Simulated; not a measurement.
Species: Pa89+. Configuration: [He]. All-electron calculation, scalar-relativistic Kohn-Sham, LB94 model potential, spin-polarised, spherical densities, finite nucleus; Fermi nuclear charge, rms radius 5.6995 fm. Program: a radial shooting solver on a logarithmic mesh with Libxc functionals.

Normalised radial functions P(r) = r R(r), r in bohr:

r	1s	2s
0.0009653	2.8937	1.1645
0.001054	3.0671	1.2320
0.00116	3.2650	1.3086
0.001267	3.4547	1.3814
0.001395	3.6703	1.4635
0.001535	3.8946	1.5480
0.001676	4.1076	1.6273
0.001845	4.3472	1.7152
0.002015	4.5729	1.7967
0.002218	4.8246	1.8857
0.002442	5.0805	1.9740
0.002666	5.3175	2.0532
0.002935	5.5766	2.1366
0.003205	5.8127	2.2088
0.003528	6.0659	2.2814
0.003883	6.3115	2.3453
0.00424	6.5267	2.3943
0.004668	6.7469	2.4347
0.005097	6.9314	2.4573
0.00561	7.1094	2.4630
0.006176	7.2579	2.4457
0.006744	7.3634	2.4061
0.007423	7.4400	2.3336
0.008106	7.4702	2.2369
0.008923	7.4547	2.0948
0.009822	7.3842	1.9108
0.01073	7.2678	1.7026
0.01181	7.0819	1.4302
0.013	6.8331	1.1089
0.01419	6.5504	0.7714
0.01562	6.1846	0.3579
0.01706	5.8008	-0.0597
0.01878	5.3359	-0.5515
0.02067	4.8321	-1.0728
0.02257	4.3461	-1.5663
0.02484	3.8023	-2.1082
0.02713	3.3033	-2.5938
0.02986	2.7725	-3.0930
0.03287	2.2698	-3.5401
0.0359	1.8447	-3.8857
0.03951	1.4296	-4.1741
0.04315	1.0995	-4.3429
0.0475	0.7976	-4.4111
0.05228	0.5562	-4.3525
0.05709	0.3847	-4.1889
0.06284	0.2459	-3.9005
0.06862	0.1558	-3.5509
0.07554	0.0896	-3.1011
0.08315	0.0484	-2.6101
0.0908	0.0259	-2.1522
0.09995	0.0122	-1.6735
0.1091	0.0057	-1.2757
0.1201	0.0023	-0.9040
0.1322	0.0008	-0.6063
0.1444	0.0003	-0.3988
0.159	0.0001	-0.2371
0.1736	0.0000	-0.1383
0.1911	0.0000	-0.0712

1s: eigenvalue -126672 eV, 0 radial nodes, <r> = 0.0138 bohr, 90 % of the charge inside 0.0255 bohr. 2s (empty): eigenvalue -32504 eV, 1 radial node at r = 0.0169 bohr, <r> = 0.0558 bohr, 90 % of the charge inside 0.0866 bohr.

Timing: the calculation behind this needed 0.04 s of wall time on one thread (processor not recorded).
